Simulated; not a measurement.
Energy profile

The step: CH₅NOSi ([NH][C]([OH])[SiH3]) + HF → CH₅NOSi ([NH2][C]([O])[SiH3]) + HF; bonds formed: H1–F7, N5–H6; bonds broken: H1–O2, H6–F7 (atoms numbered as in the saddle structure below).

```
11
angstrom
H -0.7845 -0.9344 -1.6352
O -0.3954 -1.2235 -0.6969
C -0.0547 -0.1219 -0.1023
Si 0.6958 -0.3093 1.6404
N -0.2396 1.0047 -0.7135
H -0.7274 0.7775 -1.7913
F -1.1463 -0.0087 -2.6183
H 1.9304 -1.1179 1.5249
H -0.3033 -0.9791 2.5031
H 0.9986 1.0560 2.1365
H 0.0265 1.8566 -0.2471
```

Electronic energies by CCSD(T) at an estimated basis limit (MP2 extrapolated from triple and quadruple zeta, plus CCSD(T) − MP2 in triple zeta), on PBE0-D4/def2-TZVP structures; CH₆FNOSi, singlet; no counterpoise correction. Computed with an electronic-structure code (basis: def2-TZVPP and def2-QZVPP); correlated methods freeze the cores. Extrapolation: Hartree–Fock as exp(−7.88 √X), correlation as X^−2.97.

Q: Give the profile in eV, counted from the separated reactants. (To be estimated.)

A: By the calculation:
```csv
point,eV
"separated: CH₅NOSi (linked as [NH][C]([OH])[SiH3]; H1, O2, C3, Si4, N5, H8, H9, H10, H11; singlet) + HF (H6, F7; singlet)",0.000
start structure,-0.588
saddle,-0.367
end structure,-0.970
"separated: HF (H1, F7; singlet) + CH₅NOSi (linked as [NH2][C]([O])[SiH3]; O2, C3, Si4, N5, H6, H8, H9, H10, H11; singlet)",-0.393
```
The saddle lies below the separated reactants: the barrier is submerged.

The T1 diagnostic stays at or below 0.017.

For scale, one of the runs: CCSD(T)/def2-TZVPP, 250 basis functions, launched by `dft run in.yaml --threads 8 --pin off --events-out ev --progress --plain --max-ram 19148MiB`. The run took 110 s on 8 CPU threads of an Arm Neoverse V1 (shared host), with 5.6 GiB of host memory at its peak.
